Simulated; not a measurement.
Neutral radium, configuration [Rn] 7p2 (not the ground configuration).

Method: scalar-relativistic Kohn-Sham, PBE, spin-polarised, spherical densities, finite nucleus; open shells are filled with parallel spins first (spin-orbit coupling, left out, can overturn this in heavy ions); Fermi nuclear charge, rms radius 5.7211 fm; computed with a radial shooting solver on a logarithmic mesh with Libxc functionals.

Energy parts (Ry):
part                        energy
total                  -49925.5736
kinetic                 57655.0739
electron-nucleus      -125495.2103
Hartree                 18786.6836
exchange-correlation     -872.1209

Orbitals (lengths in bohr, moments of r in powers of bohr; <r^-3> diverges for s and p1/2):
\begin{tabular}{lrrrrr}
orbital & occ. & eigenvalue (Ry) & <1/r> & <r^-3> & <r^2> \\ \hline
1s up & 1 & -7652.874 & 113.5 & - & 0.0002963 \\
1s down & 1 & -7652.874 & 113.5 & - & 0.0002963 \\
2s up & 1 & -1406.753 & 26.72 & - & 0.004453 \\
2s down & 1 & -1406.753 & 26.72 & - & 0.004453 \\
2p up & 3 & -1186.008 & 22.83 & 39410 & 0.003896 \\
2p down & 3 & -1186.008 & 22.83 & 39410 & 0.003896 \\
3s up & 1 & -349.1136 & 9.882 & - & 0.02853 \\
3s down & 1 & -349.1134 & 9.882 & - & 0.02853 \\
3p up & 3 & -287.0621 & 8.773 & 9394 & 0.03012 \\
3p down & 3 & -287.0619 & 8.773 & 9394 & 0.03012 \\
3d up & 5 & -229.3487 & 8.180 & 1084 & 0.02502 \\
3d down & 5 & -229.3485 & 8.180 & 1084 & 0.02502 \\
4s up & 1 & -85.78895 & 4.293 & - & 0.1334 \\
4s down & 1 & -85.78859 & 4.293 & - & 0.1334 \\
4p up & 3 & -65.47454 & 3.815 & 2407 & 0.1543 \\
4p down & 3 & -65.47417 & 3.815 & 2407 & 0.1543 \\
4d up & 5 & -43.72536 & 3.443 & 250.5 & 0.1700 \\
4d down & 5 & -43.72494 & 3.443 & 250.5 & 0.1700 \\
4f up & 7 & -20.21923 & 3.087 & 54.33 & 0.1772 \\
4f down & 7 & -20.21878 & 3.087 & 54.33 & 0.1772 \\
5s up & 1 & -17.98613 & 1.891 & - & 0.5986 \\
5s down & 1 & -17.98518 & 1.891 & - & 0.5986 \\
5p up & 3 & -11.92040 & 1.634 & 526.4 & 0.7651 \\
5p down & 3 & -11.91947 & 1.634 & 526.4 & 0.7651 \\
5d up & 5 & -5.27386 & 1.322 & 42.30 & 1.129 \\
5d down & 5 & -5.27232 & 1.322 & 42.31 & 1.129 \\
6s up & 1 & -2.75289 & 0.7794 & - & 3.126 \\
6s down & 1 & -2.74761 & 0.7796 & - & 3.124 \\
6p up & 3 & -1.39777 & 0.6173 & 75.84 & 4.846 \\
6p down & 3 & -1.39178 & 0.6175 & 75.90 & 4.840 \\
7p up & 2 & -0.17168 & 0.1965 & 5.991 & 42.21 \\
\end{tabular}

The highest occupied level is 7p up at -2.336 eV. The electron density at the nucleus is 4.848e+06 e/bohr^3 (large components only).

The calculation behind this took 0.34 s on one thread of Arm Neoverse V2. The host was shared, so the time is rough.
